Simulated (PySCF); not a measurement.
Rigid-rotor lines calculated for a species of formula C7H5ClO2Ru (commonest isotopes; PBE0-D3(BJ)/def2-SVP geometry optimisation, gas phase, def2 core potentials past Kr in PySCF), labelled J(Ka,Kc):

```json
{"transition": "1(0,1) ← 0(0,0)", "MHz": "1519.5"}
{"transition": "2(0,2) ← 1(0,1)", "MHz": "3039.0"}
{"transition": "2(1,1) ← 1(1,0)", "MHz": "3045.5"}
{"transition": "2(1,2) ← 1(1,1)", "MHz": "3032.7"}
{"transition": "1(1,1) ← 0(0,0)", "MHz": "1778.1"}
```

(1) Find the rotational constants.

(2) What moments of inertia, asymmetry and inertial defect follow?

(3) Which dipole components do these lines need?

(4) Predict further lines from these constants: 3(1,3) ← 2(1,2); 3(3,0) ← 2(2,0); 2(0,2) ← 1(1,1); 3(3,1) ← 3(2,2); 3(2,2) ← 2(1,2); 3(2,1) ← 3(1,2); 3(2,1) ← 2(2,0); 3(1,2) ← 2(1,1); 3(2,2) ← 3(1,3); 2(2,0) ← 1(1,1); 3(3,0) ← 2(2,1).

(5) Which structure gave them?

Answers

(1) 1(0,1) ← 0(0,0) is B + C, 2(1,1) ← 1(1,0) is 3B + C and 2(1,2) ← 1(1,1) is B + 3C, so B − C is half the difference of the last two, 6.4 MHz. 1(1,1) ← 0(0,0) is A + C. A = 1021.5, B = 763.0, C = 756.6 MHz.

(2) I = 505379 MHz·u·Å² over each constant: Ia = 494.74, Ib = 662.40, Ic = 667.97 u·Å²; κ = (2B − A − C)/(A − C) = -0.952 (near-prolate asymmetric top); Δ = Ic − Ia − Ib = -489.16 u·Å².

(3) μa and μb (a-type: ΔKa even, ΔKc odd; b-type: both odd). The calculation gives |μa| = 4.93 D, |μb| = 0.71 D, |μc| = 2.37 D.

(4) 
```json
{"transition": "3(2,1) ← 3(1,2)", "MHz": "767", "type": "b", "branch": "Q"}
{"transition": "3(2,2) ← 3(1,3)", "MHz": "804", "type": "b", "branch": "Q"}
{"transition": "3(3,1) ← 3(2,2)", "MHz": "1309", "type": "b", "branch": "Q"}
{"transition": "2(0,2) ← 1(1,1)", "MHz": "2780", "type": "b", "branch": "R"}
{"transition": "2(2,0) ← 1(1,1)", "MHz": "3828", "type": "b", "branch": "R"}
{"transition": "3(1,3) ← 2(1,2)", "MHz": "4549", "type": "a", "branch": "R"}
{"transition": "3(2,1) ← 2(2,0)", "MHz": "4559", "type": "a", "branch": "R"}
{"transition": "3(1,2) ← 2(1,1)", "MHz": "4568", "type": "a", "branch": "R"}
{"transition": "3(2,2) ← 2(1,2)", "MHz": "5353", "type": "c", "branch": "R"}
{"transition": "3(3,0) ← 2(2,0)", "MHz": "5867", "type": "c", "branch": "R"}
{"transition": "3(3,0) ← 2(2,1)", "MHz": "5867", "type": "b", "branch": "R"}
```

(5) RuCp(CO)2Cl, `[O+]#[C-]->[Ru+]1234([Cl])(<-[C-]#[O+])<-[cH]5[cH]->1[cH]->2[cH-]->3[cH]->45`, point group Cs. Three constants can't fix a structure by themselves; this is the one that was computed:
```
atom  x, y, z in Å
Ru1   -0.126   -0.110   -0.708
C2    -1.092    0.143    1.307
C3    -0.113    1.172    1.085
C4     1.160    0.548    0.957
C5     0.978   -0.870    1.100
C6    -0.407   -1.101    1.311
H7    -2.161    0.287    1.453
H8    -0.304    2.243    1.049
H9     2.109    1.060    0.807
H10    1.756   -1.630    1.060
H11   -0.879   -2.080    1.381
C12    1.199   -0.160   -2.020
O13    2.038   -0.186   -2.797
C14   -1.189    0.982   -1.782
O15   -1.853    1.666   -2.413
Cl16  -1.152   -1.999   -1.723
```

The values belong to one conformer (point group Cs). No frequency check. Zero-point vibration and centrifugal distortion are left out. Quadrupole hyperfine structure (35Cl) is left out.

Run time: the PBE0-D3(BJ)/def2-SVP geometry optimisation behind this (16 atoms in its input) needed 5.7 min on one thread of AMD EPYC 9B45, with a peak memory of 0.98 GiB. The host was shared with other jobs.
